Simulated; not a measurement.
All numbers were calculated with an electronic-structure code.

CH$_{3}$FMoO$_{3}$, SMILES `C[O][Mo](=[O])(=[O])[F]` at its PBE0-D4/def2-TZVP geometry, where that method's forces vanish. The species carries charge 0 and has multiplicity 1. Mo: def2 effective core potential.

| atom | x (Å) | y (Å) | z (Å) |
| --- | --- | --- | --- |
| C1 | -1.227 | -0.797 | -0.551 |
| O2 | -0.565 | 0.353 | -0.074 |
| Mo3 | 1.106 | 0.808 | 0.540 |
| O4 | 2.041 | -0.577 | 0.617 |
| O5 | 0.978 | 1.432 | 2.087 |
| F6 | 1.885 | 2.046 | -0.590 |
| H7 | -2.028 | -1.059 | 0.143 |
| H8 | -0.533 | -1.637 | -0.644 |
| H9 | -1.657 | -0.570 | -1.529 |

Problem. For each bond, give half the difference of the two atoms' forces along it (eV/Å; positive pushes the atoms apart) under PBE-D4, r2SCAN-D4, B3LYP-D4, ωB97M-V in def2-TZVPP. (Estimate.)

Solution. The calculation gave: 
| bond | length (Å) | PBE-D4 | r2SCAN-D4 | B3LYP-D4 | ωB97M-V |
| --- | --- | --- | --- | --- | --- |
| C1–O2 | 1.410 | 0.02 | 0.16 | 0.20 | 0.35 |
| C1–H7 | 1.092 | 0.10 | -0.06 | -0.10 | -0.13 |
| C1–H8 | 1.093 | 0.09 | -0.06 | -0.08 | -0.10 |
| C1–H9 | 1.092 | 0.10 | -0.06 | -0.11 | -0.14 |
| O2–Mo3 | 1.837 | 0.00 | -0.02 | 0.03 | 0.06 |
| Mo3–O4 | 1.673 | 0.97 | 0.54 | 0.43 | -0.32 |
| Mo3–O5 | 1.674 | 1.01 | 0.57 | 0.41 | -0.36 |
| Mo3–F6 | 1.849 | -0.03 | -0.14 | 0.09 | 0.21 |

B3LYP here is the variant with VWN-RPA as its local correlation; programs differ in this.

Wall-clock times of runs on this molecule (9 atoms): PBE-D4/def2-TZVPP single point, 3.1 s; PBE0-D4/def2-TZVPP single point, 3.7 s; r2SCAN-D4/def2-TZVPP single point, 6.5 s; B97M-V/def2-TZVPP single point, 12 s; PBE0-D4/def2-TZVP relaxation, 48 s; PBE0-D4/def2-TZVP vibrational analysis, 2.7 min. They ran on 4 threads of Arm Neoverse V1. The hosts were shared, and the program was a development build.
